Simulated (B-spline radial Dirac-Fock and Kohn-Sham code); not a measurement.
Compton profile of At⁵³⁺

System: At⁵³⁺ in the configuration [Ar] 3d10 4s2 4p2.

Input of the calculation (task.json; shells as n, l, electrons):

```json
{"items": [{
  "Z": 85,
  "q": 53,
  "cfg": [[1, 0, 2], [2, 0, 2], [2, 1, 6], [3, 0, 2], [3, 1, 6], [3, 2, 10], [4, 0, 2], [4, 1, 2]],
  "A": 210,
  "rrms": 5.5391,
  "do": ["scatter"],
  "s": [0.0, 0.05, 0.1, 0.15, 0.2, 0.25, 0.3, 0.35, 0.4, 0.45, 0.5, 0.6, 0.7, 0.8, 0.9, 1.0, 1.1, 1.2, 1.4, 1.6, 1.8, 2.0, 2.5, 3.0, 3.5, 4.0, 5.0, 6.0],
  "pz": [0, 0.1, 0.14, 0.19, 0.26, 0.36, 0.49, 0.68, 0.93, 1.3, 1.8, 2.4, 3.3, 4.6, 6.3, 8.6, 12.0, 16.0, 22.0, 31.0, 42.0],
  "hv_scatter": [1000, 2000, 5000, 8047.8, 17479.3, 20000, 100000, 200000]
}]}
```

Command: `python xray_run.py task.json out`

The computed values come from a B-spline atomic structure program: the impulse approximation on relativistic Hartree-Fock (Dirac-Fock) wave functions, averaged over the configuration. pz is in atomic units of momentum; subshell profiles are per electron, for a selection of subshells; open shells are spread over both j values by their weights.

| pz | J total | J 1s1/2 | J 2s1/2 | J 3p1/2 | J 4p3/2 |
| --- | --- | --- | --- | --- | --- |
| 0 | 1.159 | 0.00838 | 0.0298 | 0.0373 | 0.0724 |
| 0.49 | 1.155 | 0.00838 | 0.0298 | 0.0373 | 0.0724 |
| 0.68 | 1.151 | 0.00838 | 0.0298 | 0.0373 | 0.0724 |
| 0.93 | 1.144 | 0.00837 | 0.0297 | 0.0373 | 0.0724 |
| 1.3 | 1.130 | 0.00837 | 0.0296 | 0.0373 | 0.0722 |
| 1.8 | 1.105 | 0.00837 | 0.0295 | 0.0373 | 0.0714 |
| 2.4 | 1.068 | 0.00836 | 0.0292 | 0.0372 | 0.0695 |
| 3.3 | 1.002 | 0.00835 | 0.0286 | 0.0369 | 0.0637 |
| 4.6 | 0.9002 | 0.00832 | 0.0276 | 0.0361 | 0.0494 |
| 6.3 | 0.7832 | 0.00827 | 0.0258 | 0.0337 | 0.0277 |
| 8.6 | 0.6608 | 0.00817 | 0.0227 | 0.0281 | 0.0107 |
| 12 | 0.5033 | 0.00798 | 0.0177 | 0.0175 | 0.00773 |
| 16 | 0.3427 | 0.00770 | 0.0121 | 0.00762 | 0.00508 |
| 22 | 0.1930 | 0.00716 | 0.00581 | 0.00207 | 0.00107 |
| 31 | 0.09100 | 0.00619 | 0.00167 | 0.00145 | 0.000564 |
| 42 | 0.04203 | 0.00496 | 0.000754 | 0.00109 | 0.000374 |

J(0) = 1.159. The 4s1/2 subshell gives the largest part, 19 %.

Mean momentum ⟨p⟩ by subshell (a.u.): 1s1/2 96.3, 2s1/2 34.4, 2p1/2 44.9, 2p3/2 37.8, 3s1/2 17.7, 3p1/2 21.0, 3p3/2 18.9, 3d3/2 22.6, 3d5/2 21.9, 4s1/2 11.0, 4p1/2 12.4, 4p3/2 11.6.
